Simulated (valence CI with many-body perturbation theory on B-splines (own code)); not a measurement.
# Level structure of Ds LXXIX

Calculated by configuration interaction combined with many-body perturbation theory (CI+MBPT): four valence electrons over a frozen Dirac-Fock core [Ar] 3d10, a basis of 11 s, 11 p, 10 d, 8 f, 5 g, 2 h functions for each j, with the one-electron correlation potential Σ1, the two-electron term Σ2, the three-electron term Σ3, Breit, model QED; selected CI, second order for the rest, scaled by the run's own slope (own B-spline code, finite nucleus).

No measured spectrum was set against this ion. As an estimate, large intervals hold to a few tenths of a per cent, small ones and those within an open d or f shell to about a per cent. Among the levels kept, up to 590 cm⁻¹ of a level comes from second order outside the variational space, and about a tenth of that is noise between levels of different J, which matters for small intervals.

Levels 91 to 135 of 175, with energies above the lowest level, (4s^2 4p1/2^2) J=0. "Leading %" is the weight of the configuration and term that name the level; weights of strongly mixed levels are sums over their largest components and can fall short, so below about 35 % the name and the second component can differ from the true leading terms, or belong to a minority configuration. In the jj column 3d3/2^4 stands for four electrons in 3d with j = 3/2. Lifetimes count E1, E2, E3, M1 and M2 decay at the calculated energies, and are blank where another channel may lead or the interval is too uncertain; long ones can be off by a factor of two.

```
No.  Configuration  Term  J  E (Ry)  Leading %  Lifetime      g                   Leading jj
 91      4s2 4p 4f    3D  3  185.63         42   1.11 ps  1.141      4s^2 4p3/2 4f7/2 (98 %)
 92      4s2 4p 4f    3F  4  185.76         56    683 fs  1.147      4s^2 4p3/2 4f7/2 (88 %)
 93      4s2 4p 4f    1D  2  186.66         56    865 fs  1.044      4s^2 4p3/2 4f7/2 (96 %)
 94         4p3 4d   3F°  4  189.43         48   86.1 fs  1.232   4p1/2^2 4p3/2 4d5/2 (92 %)
 95         4p3 4d   3D°  2  190.09         32   74.0 fs  1.208   4p1/2^2 4p3/2 4d5/2 (92 %)
 96         4p3 4d   3D°  3  191.21         41   75.6 fs  1.206   4p1/2^2 4p3/2 4d5/2 (89 %)
 97         4p3 4d   3D°  1  191.76         28   77.3 fs  1.080   4p1/2^2 4p3/2 4d5/2 (90 %)
 98        4s2 4d2    3F  4  193.27         72    211 fs  1.176          4s^2 4d5/2^2 (95 %)
 99      4s 4p 4d2   5G°  3  193.39         25    289 fs  1.077  4s 4p1/2 4d3/2 4d5/2 (77 %)
100        4s2 4d2    1D  2  193.57         47    222 fs  1.188          4s^2 4d5/2^2 (97 %)
101      4s 4p 4d2   5G°  4  193.59         20    515 fs  1.052  4s 4p1/2 4d3/2 4d5/2 (73 %)
102      4s 4p 4d2   5D°  2  193.68         23    335 fs  1.166  4s 4p1/2 4d3/2 4d5/2 (86 %)
103      4s 4p 4d2   5P°  1  193.97         35    360 fs  1.756  4s 4p1/2 4d3/2 4d5/2 (96 %)
104      4s 4p 4d2   3H°  5  194.43         22   2.62 ps  1.093  4s 4p1/2 4d3/2 4d5/2 (69 %)
105        4s2 4d2    1S  0  194.69         62    220 fs                 4s^2 4d5/2^2 (98 %)
106      4s 4p 4d2   3H°  4  194.89         25    246 fs  0.979  4s 4p1/2 4d3/2 4d5/2 (81 %)
107      4s 4p2 4f   5G°  2  194.98         25    412 fs  0.928  4s 4p1/2 4p3/2 4f5/2 (78 %)
108      4s 4p2 4f   5G°  3  195.02         34    257 fs  1.031  4s 4p1/2 4p3/2 4f5/2 (74 %)
109      4s 4p2 4f   5F°  1  195.11         70    500 fs  0.266  4s 4p1/2 4p3/2 4f5/2 (95 %)
110      4s 4p 4d2   3G°  3  195.24         36    200 fs  1.001  4s 4p1/2 4d3/2 4d5/2 (83 %)
111      4s 4p2 4f   5G°  4  195.60         26    101 fs  1.135  4s 4p1/2 4p3/2 4f5/2 (61 %)
112      4s 4p 4d2   5G°  2  195.73         10    276 fs  0.989  4s 4p1/2 4d3/2 4d5/2 (82 %)
113      4s 4p2 4f   3G°  4  195.82         32    105 fs  1.112  4s 4p1/2 4p3/2 4f5/2 (77 %)
114      4s 4p2 4f   3F°  3  195.90         17   68.5 fs  1.129  4s 4p1/2 4p3/2 4f5/2 (53 %)
115      4s 4p 4d2   3D°  1  195.97         46    278 fs  0.946  4s 4p1/2 4d3/2 4d5/2 (87 %)
116      4s 4p 4d2   3P°  0  196.20         49    318 fs         4s 4p1/2 4d3/2 4d5/2 (97 %)
117      4s 4p2 4f   3F°  2  196.32         20   64.8 fs  1.106  4s 4p1/2 4p3/2 4f5/2 (57 %)
118      4s 4p 4d2   3G°  3  196.95         12   28.6 fs  1.032  4s 4p1/2 4d3/2 4d5/2 (64 %)
119      4s 4p2 4f   5D°  1  196.96         29    292 fs  1.103  4s 4p1/2 4p3/2 4f5/2 (89 %)
120      4s 4p 4d2   5S°  2  197.06         12   36.7 fs  1.379  4s 4p1/2 4d3/2 4d5/2 (67 %)
121      4s 4p2 4f   3F°  3  197.08         13   43.8 fs  1.156  4s 4p1/2 4p3/2 4f5/2 (50 %)
122      4s 4p2 4f   3H°  5  197.11         24    301 fs  1.116  4s 4p1/2 4p3/2 4f5/2 (64 %)
123      4s 4p2 4f   3P°  0  197.12         63    526 fs         4s 4p1/2 4p3/2 4f5/2 (98 %)
124      4s 4p2 4f   3G°  3  197.43         50   47.0 fs  0.934  4s 4p1/2 4p3/2 4f5/2 (83 %)
125      4s 4p2 4f   3D°  2  197.49         13   36.1 fs  1.082  4s 4p1/2 4d3/2 4d5/2 (52 %)
126      4s 4p 4d2   3F°  4  197.49         14   42.1 fs  1.143  4s 4p1/2 4d3/2 4d5/2 (44 %)
127      4s 4p2 4f   3F°  2  197.94         40   35.2 fs  0.779  4s 4p1/2 4p3/2 4f5/2 (93 %)
128      4s 4p 4d2   1P°  1  198.11         14   25.7 fs  1.105  4s 4p1/2 4d3/2 4d5/2 (75 %)
129      4s 4p2 4f   3H°  4  198.30         27   65.4 fs  1.011  4s 4p1/2 4p3/2 4f5/2 (61 %)
130      4s 4p2 4f   3F°  2  198.36         21   36.5 fs  0.939  4s 4p1/2 4p3/2 4f5/2 (59 %)
131      4s 4p2 4f   5F°  5  198.62         48    979 fs  1.294  4s 4p1/2 4p3/2 4f7/2 (99 %)
132      4s 4p2 4f   3D°  1  198.70         48   41.9 fs  0.831  4s 4p1/2 4p3/2 4f5/2 (76 %)
133        4p2 4d2    3F  2  198.79         41   1.91 ps  0.772       4p1/2^2 4d3/2^2 (99 %)
134      4s 4p2 4f   3D°  3  198.96         34    170 fs  1.165  4s 4p1/2 4p3/2 4f7/2 (83 %)
135      4s 4p2 4f   3G°  4  199.11         39    228 fs  1.216  4s 4p1/2 4p3/2 4f7/2 (77 %)
```

Where two levels of one J and parity lie close, their mixing, g and order are uncertain.

The calculation behind this took 2.2 min of wall time on one thread of Arm Neoverse V2. The host was shared with other jobs.
